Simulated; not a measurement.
Values are calculated unless marked as measured or tabulated.
Task: All-electron atom: the bohrium ion Bh3+ in [Rn] 5f14 6d3.75 7s0.25 (fractional occupations, a model configuration). Code: a radial shooting solver on a logarithmic mesh with Libxc functionals. Model: Dirac Kohn-Sham, PBE, spin-unpolarised, spherical densities, point nucleus; open shells fill j = l - 1/2 first. Some entries of the table are withheld. Estimate them.

| orbital | occ. | eigenvalue (eV) | r(max) (bohr) | <r^2> (bohr^2) |
|---|---|---|---|---|
| 1s1/2 | 2 | -170194.8 | 0.005883 | 0.0001634 |
| 2s1/2 | 2 | -33846.89 | 0.03761 | 0.002345 |
| 2p1/2 | 2 | -32745.60 | 0.02535 | 0.001551 |
| 2p3/2 | 4 | -24325.06 | 0.03652 | 0.002705 |
| 3s1/2 | 2 | -8960.116 | 0.1077 | 0.01541 |
| 3p1/2 | 2 | -8469.498 | 0.09868 | 0.01362 |
| 3p3/2 | 4 | -6453.882 | 0.1205 | 0.01962 |
| 3d3/2 | 4 | -5744.989 | 0.09143 | 0.01444 |
| 3d5/2 | 6 | -5382.850 | 0.09686 | 0.01597 |
| 4s1/2 | 2 | -2505.903 | 0.2386 | 0.06965 |
| 4p1/2 | 2 | -2277.545 | 0.2337 | (1) |
| 4p3/2 | 4 | -1714.053 | 0.2740 | (2) |
| 4d3/2 | 4 | -1374.235 | 0.2601 | 0.08907 |
| 4d5/2 | 6 | -1279.413 | 0.2707 | 0.09625 |
| 4f5/2 | 6 | -832.2241 | 0.2230 | 0.08409 |
| 4f7/2 | 8 | -804.8930 | 0.2275 | 0.08730 |
| 5s1/2 | 2 | -635.5579 | 0.4792 | 0.2754 |
| 5p1/2 | 2 | -538.1197 | 0.4865 | 0.2899 |
| 5p3/2 | 4 | -383.2844 | 0.5642 | 0.3936 |
| 5d3/2 | 4 | -245.8383 | 0.5884 | 0.4569 |
| 5d5/2 | 6 | -223.5187 | 0.6113 | 0.4962 |
| 6s1/2 | 2 | (3) | 0.9753 | 1.234 |
| 6p1/2 | 2 | -93.8948 | 1.039 | 1.466 |
| 5f5/2 | 6 | -66.1234 | 0.6806 | 0.7942 |
| 6p3/2 | 4 | -65.8907 | 1.245 | 2.161 |
| 5f7/2 | 8 | -62.0377 | 0.6947 | 0.8383 |
| 6d3/2 | 3.75 | -31.8842 | 1.557 | 3.914 |
| 7s1/2 | 0.25 | -31.1093 | 2.255 | 6.848 |
| 6d5/2 | 0 | -29.7630 | 1.643 | 4.361 |

Result: 
(1) 4p1/2 <r^2> (bohr^2): 0.06829
(2) 4p3/2 <r^2> (bohr^2): 0.09296
(3) 6s1/2 eigenvalue (eV): -125.7598

Time and hardware: the run behind this took 0.19 s of wall time on one thread (processor not recorded).
